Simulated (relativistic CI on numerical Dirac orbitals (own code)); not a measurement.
Energy levels of Bh4+

Calculated at this level of theory: Dirac-Coulomb-Breit CI, KLI orbitals optimised for each configuration, QED by a radiative potential, valence Slater integrals scaled by 0.85, P86 correlation energy added to each configuration (own radial code, finite nucleus).

Configurations in the expansion (outside the closed core [Xe] 4f14 5d10 5f14 6s2): 6p6.6d3, 6p6.6d2.7s, 6p6.6d2.7p, 6p6.6d2.6f, 6p6.6d.7s.7p, 6p6.6d2.6g, 6p6.6d2.7d, 6p6.6d2.8s, 6p6.6d2.8p, 6p5.6d4, 6p6.6d.6f.7s, 6p6.6d2.9s, 6p6.6d2.8d, 6p6.6d2.7f, 6p6.6d2.5g, 6p6.6d2.9p, 6p6.6d.7p.8s, 6p5.6d3.6f, 6p6.6d.5g.6f, 6p6.6d.6f.6g, 6p5.6d3.7s, 6p5.6d3.6g, 6p6.6d.5g.7p, 6p6.6d.7s2, 6p6.7s2.7p, 6p6.6f.7s2, 6p6.6g.7s2, 6p6.7s2.7d, 6p6.7s2.8s, 6p6.6d.6f2, 6p6.6f2.7s, 6p6.6f2.7p, 6p6.6f3, 6p6.6f2.6g, 6p6.6f2.7d, 6p6.6f2.8s, 6p6.6d.7s.8s, 6p6.7s.7p.8s, 6p6.6f.7s.8s, 6p6.6g.7s.8s, 6p6.7s.7d.8s, 6p6.7s.8s2, 6p6.6d.7p2, 6p6.7s.7p2, 6p6.7p3, 6p6.6f.7p2, 6p6.6g.7p2, 6p6.7p2.7d, 6p6.7p2.8s, 6p6.6d.5g2, 6p6.5g2.7s, 6p6.5g2.7p, 6p6.5g2.6f, 6p6.5g2.6g, 6p6.5g2.7d, 6p6.5g2.8s, 6p6.6d.6g2, 6p6.6g2.7s, 6p6.6g2.7p, 6p6.6f.6g2, 6p6.6g3, 6p6.6g2.7d, 6p6.6g2.8s, 6p6.6d.5g.7s, 6p6.5g.7s2, 6p6.5g.7s.7p, 6p6.5g.6f.7s, 6p6.5g.6g.7s, 6p6.5g.7s.7d, 6p6.5g.7s.8s, 6p6.6d.6f.7p, 6p6.6f.7s.7p, 6p6.6f.6g.7p, 6p6.6f.7p.7d, 6p6.6f.7p.8s, 6p6.6d.5g.8s, 6p6.5g.7p.8s, 6p6.5g.6f.8s, 6p6.5g.6g.8s, 6p6.5g.7d.8s, 6p6.5g.8s2, 6p6.6d.6g.7s, 6p6.6g.7s.7p, 6p6.6f.6g.7s, 6p6.6g.7s.7d, 6p6.6d.6g.8s, 6p6.6g.7p.8s, 6p6.6f.6g.8s, 6p6.6g.7d.8s, 6p6.6g.8s2. Double excitations out of closed p, d and f shells are left out; levels of such configurations are missing from the list, as are those of other unlisted configurations, and high levels can miss mixing partners. These lack a partner that the ground configuration has and come out too high: 6p6.6d2.8p, 6p6.6d2.9s, 6p6.6d2.8d, 6p6.6d2.7f, 6p6.6d2.5g.

The lowest level is 6p6.6d3 4F_3/2, with 63 % of that term; Hund's rules for 6p6.6d3 give 4F with J = 3/2, in agreement.

```tsv
No.	Configuration	Term	J	E (cm⁻¹)	%	Lifetime (s)	jj configuration (%)
1	6p6.6d3	4F	3/2	0.0	63		6d3/2^3 (88)
2	6p6.6d3	4F	5/2	10274.6	89	3.04e-02	6d3/2^2 6d5/2 (94)
3	6p6.6d3	2P	3/2	14516.6	34	3.22e-02	6d3/2^2 6d5/2 (87)
4	6p6.6d3	4F	7/2	15630.4	61	2.65e-01	6d3/2^2 6d5/2 (78)
5	6p6.6d3	2P	1/2	16899.9	49	8.95e-02	6d3/2^2 6d5/2 (93)
6	6p6.6d3	2G	9/2	17503.1	43	1.27e+01	6d3/2^2 6d5/2 (89)
7	6p6.6d2.7s	4F	3/2	25550.0	74	8.57e-02	6d3/2^2 7s (83)
8	6p6.6d2.7s	4F	5/2	26281.0	22	6.00e-02	6d3/2^2 7s (47)
9	6p6.6d3	2G	7/2	27049.3	58	1.22e-02	6d3/2 6d5/2^2 (85)
10	6p6.6d3	4F	9/2	29374.9	50	2.02e-02	6d3/2 6d5/2^2 (81)
11	6p6.6d3	4P	5/2	29923.1	54	6.33e-02	6d3/2^2 7s (32)
12	6p6.6d3	4P	1/2	30436.1	55	1.88e-02	6d3/2 6d5/2^2 (86)
13	6p6.6d3	4P	3/2	32016.6	42	9.44e-03	6d3/2 6d5/2^2 (79)
14	6p6.6d3	2H	11/2	36240.6	99	4.11e-02	6d3/2 6d5/2^2 (99)
15	6p6.6d3	2D	5/2	37203.8	66	2.10e-02	6d3/2 6d5/2^2 (43)
16	6p6.6d3	2F	5/2	38116.8	42	2.44e-02	6d3/2 6d5/2^2 (52)
17	6p6.6d3	2F	7/2	38658.7	41	2.40e-02	6d3/2 6d5/2 7s (54)
18	6p6.6d2.7s	4P	1/2	41615.2	85	2.02e-02	6d3/2^2 7s (69)
19	6p6.6d2.7s	4F	7/2	41763.8	56	2.43e-02	6d3/2 6d5/2 7s (52)
20	6p6.6d3	2P	3/2	42110.6	36	1.41e-02	6d5/2^3 (51)
21	6p6.6d3	2G	9/2	43451.3	39	1.21e-02	6d5/2^3 (69)
22	6p6.6d2.7s	4P	5/2	48434.9	48	1.35e-02	6d3/2 6d5/2 7s (64)
23	6p6.6d2.7s	4P	3/2	48508.6	88	1.56e-02	6d3/2 6d5/2 7s (91)
24	6p6.6d2.7s	4F	9/2	48908.7	72	1.72e-02	6d3/2 6d5/2 7s (42)
25	6p6.6d2.7s	2F	5/2	52347.1	55	7.70e-03	6d3/2 6d5/2 7s (58)
26	6p6.6d3	2D	3/2	54728.8	33	1.18e-02	6d3/2 6d5/2 7s (38)
27	6p6.6d3	2D	3/2	58060.1	49	5.83e-03	6d3/2 6d5/2^2 (35)
28	6p6.6d2.7s	2G	7/2	58552.0	66	1.79e-02	6d3/2 6d5/2 7s (86)
29	6p6.6d3	2D	5/2	59957.6	30	7.11e-03	6d5/2^3 (34)
30	6p6.6d2.7s	2G	9/2	63962.8	75	8.36e-03	6d5/2^2 7s (60)
31	6p6.6d2.7s	2P	1/2	65843.6	68	7.33e-03	6d3/2 6d5/2 7s (68)
32	6p6.6d2.7s	2D	5/2	68850.4	40	4.78e-03	6d5/2^2 7s (61)
33	6p6.6d2.7s	2F	7/2	70292.3	64	5.34e-03	6d5/2^2 7s (89)
34	6p6.6d.7s2	2D	3/2	74649.0	56	7.41e-03	6d3/2 (56)
35	6p6.6d2.7s	2P	3/2	80518.0	47	3.99e-03	6d5/2^2 7s (60)
36	6p6.6d2.7s	2S	1/2	85550.0	77	3.13e-03	6d5/2^2 7s (91)
37	6p6.6d2.7p	4G°	5/2	88143.6	53	9.69e-10	6d3/2^2 7p1/2 (95)
38	6p6.6d.7s2	2D	5/2	89778.0	85	4.29e-03	6d5/2 (85)
39	6p6.6d2.7p	4F°	3/2	95725.3	38	4.07e-10	6d3/2^2 7p1/2 (89)
40	6p6.6d2.7p	4D°	1/2	104780.5	42	4.26e-10	6d3/2^2 7p1/2 (87)
41	6p6.6d2.7p	4G°	7/2	106403.7	63	5.98e-10	6d3/2 6d5/2 7p1/2 (96)
42	6p6.6d2.7p	4F°	5/2	107053.8	32	4.64e-10	6d3/2 6d5/2 7p1/2 (96)
43	6p6.6d2.7p	2D°	3/2	111256.4	33	4.87e-10	6d3/2 6d5/2 7p1/2 (84)
44	6p6.6d2.7p	4P°	1/2	114200.4	41	3.98e-10	6d3/2 6d5/2 7p1/2 (98)
45	6p6.6d2.7p	2D°	5/2	114721.7	21	4.07e-10	6d3/2 6d5/2 7p1/2 (79)
```

Energies count from the lowest computed level; ° marks odd parity; lifetimes are radiative, by E1, M1, E2 decay to levels of this space only. Filled j subshells are mostly left out of the jj labels.

The mean weight of the leading LS term, summed over parents, in these 45 levels is 54 %, and that of the leading jj configuration (from the same eigenvectors) 72 %, so jj coupling describes them better and the LS labels are nominal.

At this charge configurations can still be misplaced by up to about 7 % of their energy. Levels and lines within the n = 5 or 6 shells can be off by up to 10 % or somewhat more, and those that change n by about 2 %, since core polarisation is missing.

LS names give the leading component of a level, which can be under half, so a name can repeat, a term be missing and a line seem to break the LS rules.

The calculation behind this needed 29 s of wall time on one thread of Intel Xeon Platinum 8488C (Sapphire Rapids). The host was shared, so the time is rough.
